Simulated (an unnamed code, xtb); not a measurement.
One start relaxed at several levels (xtb for GFN2-xTB, else the unnamed code in def2-TZVP; the unnamed code runs restricted): C4B2, start arrangement: chair, atoms in the order B-C-C-B-C-C.

```xyz
6

B      0.0046     1.2505    -0.8060
C     -1.3244     0.5835    -0.3448
C     -1.0835    -0.1466     1.0090
B     -0.0046    -1.2505     0.8060
C      1.3244    -0.5835     0.3448
C      1.0835     0.1466    -1.0090
```
Charge 0, spin multiplicity 1.

The start has about C2h symmetry, which a relaxation tends to keep; saddle points are then followed down their imaginary modes, and whether a run stops on one can hang on numerical noise. Bonds are judged by distance (1.2 times the sum of covalent radii, 1.32 for bridging hydrogen, 1.5 where pieces are held stiffly; atoms across a flat four-ring of two O, N, S or halogen bridges, and doubly bridged s-block atoms, are not joined).

```csv
level,first stationary point,lowering from it (kcal/mol),final structure,point group,B–C bonds (Å),C–C bonds (Å),lowest mode (cm⁻¹),"rough cost (core-s, shared machine)"
GFN2-xTB,minimum,0.0,"network as at the start; planar, 6 bonds (2 B with 2 neighbours, 4 C with 2 neighbours) B1=C=C=BC#C1",D2h,1.440,1.276,197,-
PBE0-D3(BJ),"saddle of order 2, 239i, 226i cm⁻¹",1.9,[?],[?],[?],[?],[?],300
```

Estimate the withheld PBE0-D3(BJ) entries.


- PBE0-D3(BJ), final structure: network as at the start; three-dimensional, 6 bonds (2 B with 2 neighbours, 4 C with 2 neighbours) B1=C=C=BC#C1
- PBE0-D3(BJ), point group: Ci
- PBE0-D3(BJ), B–C bonds (Å): 1.421 to 1.446
- PBE0-D3(BJ), C–C bonds (Å): 1.278
- PBE0-D3(BJ), lowest mode (cm⁻¹): 133

The multiplicity was held at 1; other spin states were not compared, and one may lie lower.
PBE0-D3(BJ): Another start of this set ends 24.7 kcal/mol lower at this level (planar, 9 bonds (1 B with 3 neighbours, 1 B with 5 neighbours, 2 C with 2 neighbours, 2 C with 3 neighbours); C2v).
